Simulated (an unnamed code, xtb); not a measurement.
# Isomers of C4H8O3Si in order of energy

5 gas-phase structures of C4H8O3Si, from a drawn sample of its isomers (lower ones may exist). Each was relaxed with GFN2-xTB; where two conformers were screened, the lower at r2SCAN-D4/def2-SVP is listed:

A. `C=C(CC(=O)O)O[SiH3]`, a singlet
B. `CC(=O)O[Si@@H]1CCO1`, a singlet
C. `O=C(O)/C=C/CO[SiH3]`, a singlet
D. `O=C(O)[C@H]1C[Si@H](O)C1`, a singlet
E. `C=C[SiH]1OCOCO1`, a singlet

Question: Estimate their order in r2SCAN-D4/def2-SVP energy at these geometries, lowest first.

Answer: Calculated order at r2SCAN-D4/def2-SVP: B (0.0), D (11.4), E (21.6), A (31.7), C (34.5) kcal/mol.

Energies above the lowest of each column, in kcal/mol; the last columns are at PBE0-D3(BJ)/def2-SVP geometries and were run for some of them only (a dash: not run or not comparable):

```tsv
structure	GFN2-xTB	HF/STO-3G	r2SCAN-D4/def2-SVP	PBE0-D3(BJ)/def2-SVP	CCSD(T)/def2-SVP + ΔMP2/def2-TZVPP
B	0.0	0.0	0.0	0.0	0.0
D	27.6	28.0	11.4	12.3	14.7
E	14.5	12.5	21.6	24.2	20.2
A	21.0	58.0	31.7	–	–
C	29.1	58.5	34.5	–	–
```

Every level run on B puts it lowest or level with the lowest. Flexible structures stand in one conformer each, not always the lowest. Frequencies (GFN2-xTB) were run for B, D, E alone. The ΔMP2 step shifts differences by up to 3.1 kcal/mol, which makes them less sure. ΔMP2 is the change of the MP2 energy from the smaller to the larger basis.

Over these structures GFN2-xTB departs from r2SCAN-D4/def2-SVP by 7.6 kcal/mol on average once a common shift is removed. The r2SCAN-D4/def2-SVP energy: about 0.72 s on a shared host (unnamed code).

Hardware for the timed runs behind this: 4 threads of AMD EPYC 9R45 (Zen 5). The machines were shared, and the unnamed code was a development build.
